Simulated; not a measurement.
Relaxation of C2H9NSi (intended: SMILES C[C@H](N)[SiH3]; bond C1-H6 stretched by 0.9 A). Method: B3LYP (VWN5)-D3(BJ)/def2-TZVP, restricted as run.

Input:
```yaml
crystal:
  periodic: [false, false, false]
  atoms:
    - { symbol: C, position_ang: [-0.9443, -1.0587, -0.143] }
    - { symbol: C, position_ang: [-0.0482, 0.0652, 0.3781] }
    - { symbol: N, position_ang: [-0.7263, 1.3535, 0.2475] }
    - { symbol: Si, position_ang: [1.5635, 0.0971, -0.5893] }
    - { symbol: H, position_ang: [-1.207, -0.8866, -1.2091] }
    - { symbol: H, position_ang: [-2.6403, -1.1394, 0.9338] }
    - { symbol: H, position_ang: [-0.4287, -2.0384, -0.0483] }
    - { symbol: H, position_ang: [0.1911, -0.1271, 1.4476] }
    - { symbol: H, position_ang: [-0.1177, 2.0892, 0.6752] }
    - { symbol: H, position_ang: [-1.5945, 1.3286, 0.8307] }
    - { symbol: H, position_ang: [1.2783, 0.3488, -2.0098] }
    - { symbol: H, position_ang: [2.4278, 1.1652, -0.0659] }
    - { symbol: H, position_ang: [2.2464, -1.1973, -0.4475] }
basis:
  gaussian: { orbitals: def2-TZVP }
hamiltonian:
  xc: b3lyp5
  dispersion: d3bj
magnetization:
  spin_polarized: false
relax:
  f_tol: 0.004
  max_steps: 150
  escape_saddle: false
```

Output:

```
[...]
the calculation of the forces begins
reference -11585.02367056 eV, -425.7417672820 hartree; 21, 21 occupied and 163, 163 virtual orbitals, 1172 factors
relax step   3: F+E_penalty+E_count = -11585.50455122 eV  Δ(F+E_penalty+E_count) = -1.053e0 eV  max|allowed force component| = 3.695e0 eV/Å  Δτ_max = 0.1950 Å  (30 SCF iters, accepted)
these checks for a lower state are left out or cut short: starts, cluster_reference, orbital_swaps, neighbouring_geometries, increment
integrals: 0.10 GiB planned
1172 factors; their error is unknown
mean field: 0.89 GiB planned
mean field -11586.01003798 eV, -425.7780156163 hartree, gradient 1.1e-5 eV, S^2 0.000000; 0 other end points of the search recorded, 0 dependent functions left out
the calculation of the forces begins
reference -11586.01032434 eV, -425.7780261395 hartree; 21, 21 occupied and 163, 163 virtual orbitals, 1172 factors
relax step   4: F+E_penalty+E_count = -11586.46352886 eV  Δ(F+E_penalty+E_count) = -9.590e-1 eV  max|allowed force component| = 3.091e0 eV/Å  Δτ_max = 0.1949 Å  (30 SCF iters, accepted)
these checks for a lower state are left out or cut short: starts, cluster_reference, orbital_swaps, neighbouring_geometries, increment
integrals: 0.10 GiB planned
1172 factors; their error is unknown
mean field: 0.89 GiB planned
mean field -11586.32039621 eV, -425.7894210708 hartree, gradient 1.1e-5 eV, S^2 0.000000; 0 other end points of the search recorded, 0 dependent functions left out
the calculation of the forces begins
reference -11586.32067995 eV, -425.7894314978 hartree; 21, 21 occupied and 163, 163 virtual orbitals, 1172 factors
relax step   5: F+E_penalty+E_count = -11586.77678658 eV  Δ(F+E_penalty+E_count) = -3.133e-1 eV  max|allowed force component| = 1.418e0 eV/Å  Δτ_max = 0.2000 Å  (30 SCF iters, accepted)
these checks for a lower state are left out or cut short: starts, cluster_reference, orbital_swaps, neighbouring_geometries, increment
integrals: 0.10 GiB planned
1172 factors; their error is unknown
mean field: 0.89 GiB planned
mean field -11586.33597990 eV, -425.7899937607 hartree, gradient 9.9e-6 eV, S^2 0.000000; 0 other end points of the search recorded, 0 dependent functions left out
the calculation of the forces begins
reference -11586.33626045 eV, -425.7900040708 hartree; 21, 21 occupied and 163, 163 virtual orbitals, 1172 factors
relax step   6: F+E_penalty+E_count = -11586.79059923 eV  Δ(F+E_penalty+E_count) = -1.381e-2 eV  max|allowed force component| = 2.533e0 eV/Å  Δτ_max = 0.1060 Å  (30 SCF iters, accepted)
these checks for a lower state are left out or cut short: starts, cluster_reference, orbital_swaps, neighbouring_geometries, increment
integrals: 0.10 GiB planned
1172 factors; their error is unknown
mean field: 0.89 GiB planned
mean field -11586.44563797 eV, -425.7940236206 hartree, gradient 1.0e-5 eV, S^2 0.000000; 0 other end points of the search recorded, 0 dependent functions left out
the calculation of the forces begins
reference -11586.44591948 eV, -425.7940339657 hartree; 21, 21 occupied and 163, 163 virtual orbitals, 1172 factors
relax step   7: F+E_penalty+E_count = -11586.90109258 eV  Δ(F+E_penalty+E_count) = -1.105e-1 eV  max|allowed force component| = 7.125e-2 eV/Å  Δτ_max = 0.0551 Å  (31 SCF iters, accepted)
these checks for a lower state are left out or cut short: starts, cluster_reference, orbital_swaps, neighbouring_geometries, increment
integrals: 0.10 GiB planned
1172 factors; their error is unknown
mean field: 0.89 GiB planned
mean field evaluation 64: about -11586.4396 eV, gradient 1.3e-2 eV
mean field -11586.44586505 eV, -425.7940319655 hartree, gradient 1.0e-5 eV, S^2 0.000000; 0 other end points of the search recorded, 0 dependent functions left out
the calculation of the forces begins
reference -11586.44614623 eV, -425.7940422987 hartree; 21, 21 occupied and 163, 163 virtual orbitals, 1172 factors
relax step   8: F+E_penalty+E_count = -11586.90218420 eV  Δ(F+E_penalty+E_count) = -1.092e-3 eV  max|allowed force component| = 1.365e-1 eV/Å  Δτ_max = 0.0596 Å  (29 SCF iters, accepted)
these checks for a lower state are left out or cut short: starts, cluster_reference, orbital_swaps, neighbouring_geometries, increment
integrals: 0.10 GiB planned
1172 factors; their error is unknown
mean field: 0.89 GiB planned
mean field -11586.44769051 eV, -425.7940990498 hartree, gradient 1.0e-5 eV, S^2 0.000000; 0 other end points of the search recorded, 0 dependent functions left out
the calculation of the forces begins
reference -11586.44797152 eV, -425.7941093770 hartree; 21, 21 occupied and 163, 163 virtual orbitals, 1172 factors
relax step   9: F+E_penalty+E_count = -11586.90395112 eV  Δ(F+E_penalty+E_count) = -1.767e-3 eV  max|allowed force component| = 3.134e-2 eV/Å  Δτ_max = 0.0266 Å  (30 SCF iters, accepted)
these checks for a lower state are left out or cut short: starts, cluster_reference, orbital_swaps, neighbouring_geometries, increment
integrals: 0.10 GiB planned
1172 factors; their error is unknown
mean field: 0.89 GiB planned
mean field -11586.44773427 eV, -425.7941006580 hartree, gradient 1.0e-5 eV, S^2 0.000000; 0 other end points of the search recorded, 0 dependent functions left out
the calculation of the forces begins
reference -11586.44801520 eV, -425.7941109821 hartree; 21, 21 occupied and 163, 163 virtual orbitals, 1172 factors
relax step  10: F+E_penalty+E_count = -11586.90410099 eV  Δ(F+E_penalty+E_count) = -1.499e-4 eV  max|allowed force component| = 1.043e-2 eV/Å  Δτ_max = 0.0103 Å  (31 SCF iters, accepted)
these checks for a lower state are left out or cut short: starts, cluster_reference, orbital_swaps, neighbouring_geometries, increment
integrals: 0.10 GiB planned
1172 factors; their error is unknown
mean field: 0.89 GiB planned
mean field -11586.44779169 eV, -425.7941027682 hartree, gradient 1.0e-5 eV, S^2 0.000000; 0 other end points of the search recorded, 0 dependent functions left out
the calculation of the forces begins
reference -11586.44807256 eV, -425.7941130900 hartree; 21, 21 occupied and 163, 163 virtual orbitals, 1172 factors
relax step  11: F+E_penalty+E_count = -11586.90414022 eV  Δ(F+E_penalty+E_count) = -3.923e-5 eV  max|allowed force component| = 6.597e-3 eV/Å  Δτ_max = 0.0075 Å  (31 SCF iters, accepted)
these checks for a lower state are left out or cut short: starts, cluster_reference, orbital_swaps, neighbouring_geometries, increment
integrals: 0.10 GiB planned
1172 factors; their error is unknown
mean field: 0.89 GiB planned
mean field evaluation 96: about -11586.4478 eV, gradient 1.0e-5 eV
mean field -11586.44780583 eV, -425.7941032877 hartree, gradient 1.0e-5 eV, S^2 0.000000; 0 other end points of the search recorded, 0 dependent functions left out
the calculation of the forces begins
reference -11586.44808664 eV, -425.7941136075 hartree; 21, 21 occupied and 163, 163 virtual orbitals, 1172 factors
relax step  12: F+E_penalty+E_count = -11586.90415282 eV  Δ(F+E_penalty+E_count) = -1.260e-5 eV  max|allowed force component| = 2.030e-3 eV/Å  Δτ_max = 0.0048 Å  (32 SCF iters, accepted)
integrals: 0.10 GiB planned
1172 factors; their error is unknown
mean field: 0.89 GiB planned
mean field -11586.44780583 eV, -425.7941032877 hartree, gradient 1.0e-5 eV, S^2 0.000000; 1 other end points of the search recorded, 0 dependent functions left out
the calculation of the forces begins
reference -11586.44808664 eV, -425.7941136075 hartree; 21, 21 occupied and 163, 163 virtual orbitals, 1172 factors
Total energy: -11586.90443364 eV, -425.8108840504 hartree
Atom 0 at    -1.049863    -1.031164    -0.079473 Å, force    -0.000466    -0.000871     0.002030 eV/Å
Atom 1 at    -0.087620     0.037051     0.438253 Å, force    -0.001250    -0.001745     0.000919 eV/Å
Atom 2 at    -0.725374     1.359017     0.330120 Å, force    -0.000460    -0.000197    -0.001500 eV/Å
Atom 3 at     1.512779     0.069361    -0.576533 Å, force    -0.000430     0.001060    -0.000252 eV/Å
Atom 4 at    -1.327340    -0.833330    -1.116748 Å, force     0.001040     0.000616    -0.000085 eV/Å
Atom 5 at    -1.969376    -1.043222     0.515060 Å, force     0.000336    -0.000238     0.000162 eV/Å
Atom 6 at    -0.607634    -2.027797    -0.020557 Å, force    -0.000629     0.001307    -0.000700 eV/Å
Atom 7 at     0.178395    -0.224174     1.475864 Å, force     0.000172     0.000812    -0.000854 eV/Å
Atom 8 at    -0.146627     2.084805     0.736274 Å, force    -0.000159    -0.000126     0.001010 eV/Å
Atom 9 at    -1.613828     1.371154     0.821733 Å, force    -0.000005     0.000119    -0.000015 eV/Å
Atom 10 at     1.204935     0.177072    -2.021839 Å, force     0.001037    -0.000082     0.000280 eV/Å
Atom 11 at     2.340295     1.233398    -0.167571 Å, force     0.000532    -0.001459    -0.000649 eV/Å
Atom 12 at     2.291356    -1.172072    -0.334583 Å, force     0.000281     0.000804    -0.000346 eV/Å
Dipole moment:    -0.112098    -0.029479     0.318391 e Å
```

Vibrations at the relaxed geometry, end of the output:

```
Atom 5 at    -1.969376    -1.043222     0.515060 Å, force     0.000358    -0.000201     0.000168 eV/Å
Atom 6 at    -0.607634    -2.027797    -0.020557 Å, force    -0.000622     0.001312    -0.000706 eV/Å
Atom 7 at     0.178395    -0.224174     1.475864 Å, force     0.000148     0.000819    -0.000859 eV/Å
Atom 8 at    -0.146627     2.084805     0.736274 Å, force    -0.000140    -0.000140     0.001008 eV/Å
Atom 9 at    -1.613828     1.371155     0.821733 Å, force    -0.000006     0.000177     0.000013 eV/Å
Atom 10 at     1.204935     0.177072    -2.021839 Å, force     0.001063    -0.000069     0.000264 eV/Å
Atom 11 at     2.340295     1.233398    -0.167571 Å, force     0.000553    -0.001462    -0.000654 eV/Å
Atom 12 at     2.291356    -1.172072    -0.334583 Å, force     0.000288     0.000818    -0.000344 eV/Å
Dipole moment:    -0.112098    -0.029478     0.318391 e Å
Vibrations: 155.94 217.05 243.89 257.68 294.86 409.32 579.92 641.41 699.01 829.75 916.19 934.33 954.35 955.66 1014.49 1041.71 1110.67 1225.70 1322.31 1344.63 1410.57 1489.09 1502.89 1656.72 2210.07 2214.23 2233.38 2916.12 3012.58 3070.66 3097.54 3462.93 3549.46 cm⁻¹, zero-point energy 2.912086 eV
```

Outcome: the intended bonds are there; minimum. Another start of this set ends 43.5 kcal/mol lower at this level (C[SiH](C)N; Cs). Bonds are judged by distance (1.2 times the sum of covalent radii, 1.32 for bridging hydrogen, 1.5 where pieces are held stiffly; atoms across a flat four-ring of two O, N, S or halogen bridges, and doubly bridged s-block atoms, are not joined).
